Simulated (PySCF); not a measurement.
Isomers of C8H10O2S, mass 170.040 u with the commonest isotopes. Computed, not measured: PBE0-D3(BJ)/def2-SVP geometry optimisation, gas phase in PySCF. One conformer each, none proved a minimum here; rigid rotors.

**Question.** Order these by dipole moment, largest first.
A. `[CH3:1][c:2]1[cH:3][cH:4][c:5]([S:6]([CH3:7])(=[O:8])=[O:9])[cH:10][cH:11]1` with C4–C5–S6–C7 -90° (methyl p-tolyl sulfone)
B. `[O:1]=[S:2]1(=[O:3])[CH:4]=[CH:5][C:6]([CH:7]2[CH2:8][CH2:9][CH2:10]2)=[CH:11]1` with C5–C6–C7–C8 -172°, O1–S2–C4–C5 113°, C4–C5–C6–C7 179°, C6–C7–C8–C9 142°, C7–C8–C9–C10 -20°
C. `[CH3:1][S:2](=[O:3])(=[O:4])[C:5]1=[CH:6][C@@H:7]2[CH:8]=[CH:9][C@H:10]1[CH2:11]2` with C1–S2–C5–C6 105°
D. `[CH3:1][CH2:2][S:3](=[O:4])(=[O:5])[c:6]1[cH:7][cH:8][cH:9][cH:10][cH:11]1` with C1–C2–S3–O4 67°, C2–S3–C6–C7 90°
E. `[CH3:1][S:2](=[O:3])(=[O:4])[CH2:5][c:6]1[cH:7][cH:8][cH:9][cH:10][cH:11]1` with C1–S2–C5–C6 56°, S2–C5–C6–C7 -110°

**Answer.** B (5.75 D), A (5.33 D), C (4.97 D), D (4.76 D), E (4.57 D).

**Question.** Order these by radius of gyration √(Σ m r²/M), smallest first.
A. `[CH3:1][CH2:2][S:3](=[O:4])(=[O:5])[c:6]1[cH:7][cH:8][cH:9][cH:10][cH:11]1` with C1–C2–S3–O4 67°, C2–S3–C6–C7 90°
B. `[CH3:1][c:2]1[cH:3][cH:4][c:5]([S:6]([CH3:7])(=[O:8])=[O:9])[cH:10][cH:11]1` with C4–C5–S6–C7 -90° (methyl p-tolyl sulfone)
C. `[CH3:1][S:2](=[O:3])(=[O:4])[CH2:5][c:6]1[cH:7][cH:8][cH:9][cH:10][cH:11]1` with C1–S2–C5–C6 56°, S2–C5–C6–C7 -110°
D. `[CH3:1][S:2](=[O:3])(=[O:4])[C:5]1=[CH:6][C@@H:7]2[CH:8]=[CH:9][C@H:10]1[CH2:11]2` with C1–S2–C5–C6 105°
E. `[O:1]=[S:2]1(=[O:3])[CH:4]=[CH:5][C:6]([CH:7]2[CH2:8][CH2:9][CH2:10]2)=[CH:11]1` with C5–C6–C7–C8 -172°, O1–S2–C4–C5 113°, C4–C5–C6–C7 179°, C6–C7–C8–C9 142°, C7–C8–C9–C10 -20°

**Answer.** D (2.212 Å), A (2.375 Å), C (2.420 Å), B (2.485 Å), E (2.522 Å).

**Question.** Order these by out-of-plane moment Σ m c² = (Ia + Ib − Ic)/2, smallest first.
A. `[CH3:1][CH2:2][S:3](=[O:4])(=[O:5])[c:6]1[cH:7][cH:8][cH:9][cH:10][cH:11]1` with C1–C2–S3–O4 67°, C2–S3–C6–C7 90°
B. `[CH3:1][S:2](=[O:3])(=[O:4])[C:5]1=[CH:6][C@@H:7]2[CH:8]=[CH:9][C@H:10]1[CH2:11]2` with C1–S2–C5–C6 105°
C. `[CH3:1][c:2]1[cH:3][cH:4][c:5]([S:6]([CH3:7])(=[O:8])=[O:9])[cH:10][cH:11]1` with C4–C5–S6–C7 -90° (methyl p-tolyl sulfone)
D. `[CH3:1][S:2](=[O:3])(=[O:4])[CH2:5][c:6]1[cH:7][cH:8][cH:9][cH:10][cH:11]1` with C1–S2–C5–C6 56°, S2–C5–C6–C7 -110°
E. `[O:1]=[S:2]1(=[O:3])[CH:4]=[CH:5][C:6]([CH:7]2[CH2:8][CH2:9][CH2:10]2)=[CH:11]1` with C5–C6–C7–C8 -172°, O1–S2–C4–C5 113°, C4–C5–C6–C7 179°, C6–C7–C8–C9 142°, C7–C8–C9–C10 -20°

**Answer.** C (59.48 u·Å²), E (71.93 u·Å²), D (77.69 u·Å²), A (87.40 u·Å²), B (109.78 u·Å²).

| SMILES | point group | Ia (u·Å²) | Ib (u·Å²) | Ic (u·Å²) | κ | μa (D) | μb (D) | μc (D) |
| --- | --- | --- | --- | --- | --- | --- | --- | --- |
| Cc1ccc(S(C)(=O)=O)cc1 | – | 203.40 | 905.73 | 990.18 | -0.95 | 4.06 | 0.09 | 3.46 |
| CS(=O)(=O)Cc1ccccc1 | C1 | 221.96 | 851.95 | 918.53 | -0.95 | 3.68 | 2.56 | 0.85 |
| CS(=O)(=O)C1=C[C@@H]2C=C[C@H]1C2 | C1 | 242.54 | 699.11 | 722.09 | -0.97 | 3.93 | 2.04 | 2.25 |
| O=S1(=O)C=CC(C2CCC2)=C1 | C1 | 198.18 | 955.68 | 1010.01 | -0.97 | 5.27 | 2.17 | 0.75 |
| CCS(=O)(=O)c1ccccc1 | – | 232.11 | 814.37 | 871.68 | -0.95 | 2.65 | 0.06 | 3.96 |

Time and hardware: 5 timed runs behind this (PBE0-D3(BJ)/def2-SVP geometry optimisation; inputs of 21 atoms) needed 1.7 to 3.9 min of wall time each (median 3.2 min), on 1 to 2 threads of various AMD EPYC, Arm Neoverse and Intel Xeon processors (where recorded). Some hosts were shared, so the times are rough.
